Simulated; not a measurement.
Reactions of `C=N[SiH2]N1BC1`.

Program: an electronic-structure code. Geometries: PBE0-D4/def2-TZVP. ΔE: electronic, gas phase. CCSD(T)/CBS adds triple-zeta CCSD(T) − MP2 to the extrapolated MP2 energy (def2 sets, frozen cores). This one scheme is used for every species, atoms too. Functionals use def2-TZVPP. No spin–orbit coupling; open shells (•) take unrestricted orbitals. Spin–orbit coupling would lower the free atoms: a little for B, C, Si. Elements past krypton have def2 core potentials. For Ga, Ge, Sb outer-core shells are correlated without core-valence functions, so the limit isn't a true one: a few kJ/mol of doubt a bond, and 10 to 20 or more in all where bonds break to atoms. Scalar relativity is left out up to krypton. One conformer a species, not always the lowest.

```json
{"reaction": "`C=N[SiH2]N1BC1` + `[SiH3][GeH3]` → `C=N[SiH2][GeH3]` + `[SiH3]N1BC1`", "CCSD(T)/CBS(def2) (kJ/mol)": "15"}
{"reaction": "`C=N[SiH2]N1BC1` + H–F → `C=N[SiH2]F` + `B1CN1`", "CCSD(T)/CBS(def2) (kJ/mol)": "-61"}
{"reaction": "`C=N[SiH2]N1BC1` → `CB(N)[SiH2]C#N`", "CCSD(T)/CBS(def2) (kJ/mol)": "?"}
{"reaction": "`C=N[SiH2]N1BC1` + NH₃ → `C=N[SiH2]N` + `B1CN1`", "CCSD(T)/CBS(def2) (kJ/mol)": "?"}
{"reaction": "`C=N[SiH2]N1BC1` + `[CH3][SbH2]` → `C=N[SiH2][SbH2]` + `CN1BC1`", "CCSD(T)/CBS(def2) (kJ/mol)": "?"}
{"reaction": "`C=N[SiH2]N1BC1` + `C[CH2][AlH][SiH3]` → `C=N[SiH2][AlH][SiH3]` + `CCN1BC1`", "CCSD(T)/CBS(def2) (kJ/mol)": "112"}
{"reaction": "`C=N[SiH2]N1BC1` + `[BH2][GaH2]` → `B[SiH2]N=C` + `[GaH2][N]1BC1`", "CCSD(T)/CBS(def2) (kJ/mol)": "23"}
{"reaction": "`C=N[SiH2]N1BC1` → B• + 2 C• + 7 H• + 2 N• + Si•", "CCSD(T)/CBS(def2) (kJ/mol)": "4955"}
{"reaction": "`C=N[SiH2]N1BC1` + `CCNC` → `C=N[SiH2]NC` + `CCN1BC1`", "CCSD(T)/CBS(def2) (kJ/mol)": "8"}
```

Q: Fill in the missing values. (Best estimate.)

A: Computed: `C=N[SiH2]N1BC1` → `CB(N)[SiH2]C#N`: -152.9 kJ/mol; `C=N[SiH2]N1BC1` + NH₃ → `C=N[SiH2]N` + `B1CN1`: +26.9 kJ/mol; `C=N[SiH2]N1BC1` + `[CH3][SbH2]` → `C=N[SiH2][SbH2]` + `CN1BC1`: +76.5 kJ/mol.

Largest T1 diagnostic: 0.014, for `C=N[SiH2][SbH2]`.

Wall-clock times of runs on species here (2 to 13 atoms): PBE0-D4/def2-TZVPP single point (21 runs), 0.15 to 5.5 s each; PBE0-D4/def2-TZVP relaxation (21 runs), 0.76 s to 4 min each; CCSD(T)/def2-TZVPP single point (21 runs), 0.25 s to 18 min each; PBE0-D4/def2-TZVP vibrational analysis (13 runs), 1.2 s to 3.1 min each. They ran on 2 to 4 threads of various AMD EPYC, Arm Neoverse and Intel Xeon processors (where recorded). Some hosts were shared, so the times are rough. The program was a development build.
